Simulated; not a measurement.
All-electron atom: Lr2+ in [Rn] 5f13 6d1 7s1 (not the ground configuration). All-electron calculation, scalar-relativistic Kohn-Sham, BLYP, spin-unpolarised, spherical densities, point nucleus. Program: a radial shooting solver on a logarithmic mesh with Libxc functionals.

Radial electron density D(r) = 4 pi r^2 rho(r):

```
   r/bohr * D(r) (the largest magnitude, 208, reaches the edge; | marks zero)
0.0005701 |     *
0.0007788 |       *
 0.001064 |           *
 0.001453 |                *
 0.001986 |                     *
 0.002713 |                            *
 0.003706 |                                  *
 0.005063 |                                       *
 0.006917 |                                        *
  0.00945 |                                      *
  0.01291 |                                  *
  0.01764 |                                    *
  0.02409 |                                             *
  0.03318 |                                                      *
  0.04533 |                                                  *
  0.06193 |                                           *
   0.0846 |                                                  *
   0.1156 |                                                   *
   0.1579 |                                    *
   0.2157 |                                      *
   0.2947 |                                   *
   0.4026 |                 *
     0.55 |              *
   0.7514 |           *
    1.027 |      *
    1.414 |  *
    1.931 |*
    2.639 *
    3.605 *
    4.924 *
    6.728 *
```

D(r) has 5 maxima, at r = 0.00659, 0.0357, 0.102, 0.243, 0.554 bohr, and minima at 0.0142, 0.0629, 0.175, 0.492 bohr, inside which lie 1.80, 10.64, 30.18, 63.50 electrons.

Run time: the calculation behind this took 0.31 s on one thread (processor not recorded).
